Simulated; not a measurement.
Species: Sm II. Configuration: [Kr] 4d10 4f6 5s1 5p6 6s1 6p1 (not the ground configuration).

Calculated with a radial shooting solver on a logarithmic mesh with Libxc functionals: Dirac Kohn-Sham, PBEsol, spin-unpolarised, spherical densities, finite nucleus; open shells are shared between the two j in proportion to 2j + 1; Fermi nuclear charge, rms radius 5.0819 fm.

Energy parts (Ry):
total: -20856.4196
kinetic: 22609.1055
electron-nucleus: -51053.0818
Hartree: 8051.8915
exchange-correlation: -464.3348

Orbitals (lengths in bohr, moments of r in powers of bohr; r(max) is where P^2 peaks; r(90%) holds 90 % of the orbital's charge):
orbital,occ.,eigenvalue (Ry),<r>,<r^2>,r(max),r(90%)
1s1/2,2,-3426.504,0.02275,0.0007053,0.01449,0.0411
2s1/2,2,-560.5144,0.09652,0.01106,0.08234,0.150
2p1/2,2,-531.4417,0.08074,0.008051,0.06237,0.133
2p3/2,4,-487.1609,0.08737,0.009294,0.06801,0.142
3s1/2,2,-123.5254,0.2547,0.07424,0.2340,0.374
3p1/2,2,-110.9995,0.2443,0.06938,0.2209,0.367
3p3/2,4,-102.0339,0.2570,0.07659,0.2330,0.385
3d3/2,4,-80.27718,0.2286,0.06159,0.1857,0.357
3d5/2,6,-78.32893,0.2326,0.06362,0.1891,0.363
4s1/2,2,-25.29739,0.5795,0.3792,0.5399,0.833
4p1/2,2,-20.49554,0.5936,0.4011,0.5457,0.864
4p3/2,4,-18.52566,0.6226,0.4411,0.5714,0.906
4d3/2,4,-10.61831,0.6652,0.5138,0.5831,1.00
4d5/2,6,-10.26656,0.6755,0.5298,0.5915,1.02
4f5/2,2.57143,-1.14814,0.9478,1.184,0.6106,1.64
4f7/2,3.42857,-1.10678,0.9608,1.220,0.6158,1.66
5s1/2,1,-4.09281,1.391,2.174,1.255,2.00
5p1/2,2,-2.77420,1.553,2.729,1.367,2.26
5p3/2,4,-2.49562,1.639,3.041,1.440,2.39
6s1/2,1,-0.77853,3.614,14.61,3.238,5.19
6p1/2,0.333333,-0.52662,4.333,21.02,3.878,6.23
6p3/2,0.666667,-0.49505,4.522,22.87,4.060,6.49

The highest occupied level is 6p3/2 at -6.735 eV. Summed over all electrons, <r^2> = 73.74 bohr^2, which gives a Langevin (diamagnetic) susceptibility term of -58.4 x 10^-6 cm^3/mol.

Run time: the run behind this took 0.16 s on one thread (processor not recorded).
